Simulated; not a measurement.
Input:

Input:
```yaml
crystal:
  periodic: [false, false, false]
  atoms:
    - {symbol: B, position_ang: [-0.00000000, -0.00000000, -0.65016523]}
    - {symbol: F, position_ang: [0.00000000, 0.00000000, 0.56413896]}
    - {symbol: H, position_ang: [-0.00000000, -0.00000000, -1.82642451]}
basis:
  gaussian:
    orbitals: def2-TZVPD
hamiltonian:
  xc: {name: SVWN5}
total_charge: 1
output: {forces: true}
```

**Question.** Which total energy does the run end on?

**Answer.** -124.08034 Eh (SVWN5/def2-TZVPD). The basis has 86 functions.
